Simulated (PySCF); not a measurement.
Geometry (Å), X unknown:
```csv
atom,x,y,z
X1,0.01,-0.01,-0.06
N2,0.11,0.09,1.56
O3,1.76,0.26,-0.70
H4,2.50,0.43,-0.11
O5,-1.17,1.34,-0.60
H6,-1.61,1.92,0.03
O7,-0.63,-1.73,-0.44
H8,-0.84,-2.38,0.24
```

Total charge 0, multiplicity 1, PBE0-D3(BJ)/def2-SVP geometry.

GIAO shieldings of the other atoms, PBE0, dyall-v2z on X and pcJ-1 elsewhere, two-component X2C with screened spin–orbit coupling, gas phase (PySCF).

```tsv
atoms	spin-free (ppm)	with spin–orbit (ppm)
O3/O5/O7	58.9	62.4
N2	-663.7	-666.1
H4/H6/H8	21.68	21.65
```

The difference holds spin–orbit coupling.

Problem. What is X, and roughly what is its own shielding with spin–orbit coupling?

Solution. X is molybdenum (Mo); σ = -467 ppm at X1. The compound is MoN(OH)3 (SMILES [N]#[Mo]([OH])([OH])[OH]).

Time and hardware: of two timed runs behind this (PBE0/pcJ-1 Mo:dyall-v2z NMR shielding; inputs of 8 atoms), the shorter took 43 s of wall time and the longer 2.7 min, on one thread of Intel Xeon Platinum 8488C. The hosts were shared with other jobs.
